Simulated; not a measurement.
`C=C(O)OC` and `C=C(O)B[SiH3]` differ in one atom or group.

PBE0-D4/def2-TZVP geometries, multiplicity 1. Each molecule was computed in one conformer, which needn't be the lowest.

| property | `C=C(O)OC` |
| --- | --- |
| HOMO–LUMO gap (B3LYP/def2-TZVPP) / eV | 7.00 |
| HOMO energy (PBE/def2-TZVPP) / eV | -5.05 |
| size of the dipole moment (B3LYP/def2-TZVPP) / D | 2.22 |
| LUMO energy (PBE/def2-TZVPP) / eV | 0.43 |
| size of the dipole moment (PBE/def2-TZVPP) / D | 2.18 |
| HOMO–LUMO gap (PBE/def2-TZVPP) / eV | 5.48 |

**Question.** Give the same properties after the change, and the shifts. (Estimate.)

**Answer.** The program gave:
| property | `C=C(O)B[SiH3]` | shift |
| --- | --- | --- |
| HOMO–LUMO gap (B3LYP/def2-TZVPP) / eV | 4.27 | -2.73 |
| HOMO energy (PBE/def2-TZVPP) / eV | -6.14 | -1.09 |
| size of the dipole moment (B3LYP/def2-TZVPP) / D | 0.49 | -1.73 |
| LUMO energy (PBE/def2-TZVPP) / eV | -3.50 | -3.93 |
| size of the dipole moment (PBE/def2-TZVPP) / D | 0.34 | -1.84 |
| HOMO–LUMO gap (PBE/def2-TZVPP) / eV | 2.64 | -2.84 |

With PBE0 the HOMO falls by 0.99 eV and the LUMO falls by 3.94 eV, so the gap narrows by about 2.95 eV. PBE moves the HOMO by -1.09 eV and ωB97M-V by -0.92 eV. Dipoles are sizes alone; their direction can turn.

B3LYP here is the variant with VWN-RPA as its local correlation; programs differ in this.

Positive LUMOs are unbound, so they and the gaps depend on the basis.

Wall times of runs on species here (11 to 12 atoms): PBE0-D4/def2-TZVPP single point (2 runs), 1.9 to 2.8 s each; wB97M-V/def2-TZVPP single point (2 runs), 7.5 to 11 s each; PBE0-D4/def2-TZVP relaxation (2 runs), 15 to 91 s each. They ran on 4 threads of Arm Neoverse V1 or Arm Neoverse V2. The hosts were shared, so the times are rough. The program was a development build.
